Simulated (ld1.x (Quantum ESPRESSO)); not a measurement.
# Pseudopotential generation for osmium (Os): ultrasoft, PBEsol, scalar-relativistic.

Input for ld1.x (Quantum ESPRESSO) 7.5:

```
&input
   title='Os', zed=76., rel=1, dft='PBESOL', iswitch=3,
   config='[Xe] 4f14 5d6 6s2 6p0',
   nld=3, rlderiv=2.55, eminld=-6.0, emaxld=5.0, deld=0.02
 /
 &inputp
   pseudotype=3, tm=.true., lloc=-1, rcloc=1.05,
   nlcc=.true., new_core_ps=.true., rcore=0.50,
   file_pseudopw='Os.UPF', file_wfcaegen='ae.wfc', file_wfcncgen='nc.wfc', file_beta='beta', file_chi='chi', file_wfcusgen='us.wfc'
 /
6
6S  1  0   2.00   0.00  1.95  2.35  0.0
6S  1  0   0.00   0.30  1.95  2.35  0.0
5P  2  1   6.00   0.00  1.65  1.85  0.0
6P  3  1   0.00   0.00  1.65  1.85  0.0
5D  3  2   6.00   0.00  0.65  0.65  0.0
5D  3  2   0.00   0.90  0.65  0.65  0.0
 &test
   configts(1)='5p6 5d6 6s2 6p0'
 /
```

Command:

```bash
ld1.x < Os.in > Os.out
```

The program printed (shortened: banner, matrices, multipoles, cross overlaps and the repeated all-electron block are left out):

```
[... start of the log left out ...]

       Warning: n=2, l=1 expected 0 nodes, found 1
       Setting wfc to zero for this iteration
       (This warning will only be printed once per wavefunction)

       Zero norm: self consistency problem; state:  1 (l=  1, j=0.0)

     ------------------- End of pseudopotential generation -------------------

     Computing logarithmic derivative in   2.55496
       Zero norm: self consistency problem; state:  1 (l=  1, j=0.0)

       Warning: n=3, l=2 expected 0 nodes, found 2
       Setting wfc to zero for this iteration
       (This warning will only be printed once per wavefunction)

       Zero norm: self consistency problem; state:  2 (l=  2, j=0.0)

       Warning: n=1, l=0 expected 0 nodes, found 1
       Setting wfc to zero for this iteration
       (This warning will only be printed once per wavefunction)

       Zero norm: self consistency problem; state:  3 (l=  0, j=0.0)
       Zero norm: self consistency problem; state:  1 (l=  1, j=0.0)
       Zero norm: self consistency problem; state:  2 (l=  2, j=0.0)
       Zero norm: self consistency problem; state:  3 (l=  0, j=0.0)
       Zero norm: self consistency problem; state:  1 (l=  1, j=0.0)
       Zero norm: self consistency problem; state:  2 (l=  2, j=0.0)
       Zero norm: self consistency problem; state:  3 (l=  0, j=0.0)

 %%%%%%%%%%%%%%%%%%%%%%%%%%%%%%%%%%%%%%%%%%%%%%%%%%%%%%%%%%%%%%%%%%%%%%%%%%%%%%
     Error in routine run_pseudo (1):
     Errors in PS-KS equation
 %%%%%%%%%%%%%%%%%%%%%%%%%%%%%%%%%%%%%%%%%%%%%%%%%%%%%%%%%%%%%%%%%%%%%%%%%%%%%%

     stopping ...
```

The run stopped because the pseudo-atom solver did not find the valence states with the expected number of nodes, which is the usual sign of a ghost state.

The run took about 0.83 s on one core of a shared server CPU.
